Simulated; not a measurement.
Reaction (formal exchange of groups at a Ge–C bond): `[F][GeH2][CH2][GeH3]` + `[Cl][SnH3]` → `[Cl][SnH2][GeH3]` + `[CH3][GeH2][F]`

Program: an electronic-structure code. Geometries: PBE0-D4/def2-TZVP. ΔE: electronic, gas phase. CCSD(T)/CBS is the MP2 limit (def2-TZVPP, def2-QZVPP) plus CCSD(T) − MP2 in def2-TZVPP, frozen cores. Functionals use def2-TZVPP. Elements past krypton have def2 core potentials. For Ge, Sn outer-core shells are correlated without core-valence functions, which leaves a few kJ/mol of doubt a bond. Scalar relativity is left out up to krypton. Each species was taken in one conformer, which may not be the lowest.

| species | ωB97X-V energy (Eh) |
| --- | --- |
| `[F][GeH2][CH2][GeH3]` | -4295.83625 |
| `[Cl][SnH3]` | -676.25149 |
| `[Cl][SnH2][GeH3]` | -2754.28476 |
| `[CH3][GeH2][F]` | -2217.82551 |

**Question.** Work out ΔE.

**Answer.** ΔE = (-2754.28476) + (-2217.82551) − (-4295.83625) − (-676.25149) = -0.02253 Eh = -59.2 kJ/mol. CCSD(T)/CBS gives -61.7 kJ/mol.

Largest T1 diagnostic among the species: 0.012.

In def2-TZVPP, CCSD(T) changes the Hartree–Fock value by +5.5 kJ/mol (the triples alone add +1.0 kJ/mol) and MP2 changes it by +4.0 kJ/mol.

Wall times of runs on species here (5 to 11 atoms): PBE0-D4/def2-TZVPP single point (4 runs), 1.1 to 6 s each; PBE0-D4/def2-TZVP vibrational analysis (3 runs), 15 s to 1.7 min each. They ran on 2 to 4 threads of AMD EPYC 7R13 or Arm Neoverse V1 (where recorded). Some hosts were shared, and the program was a development build.
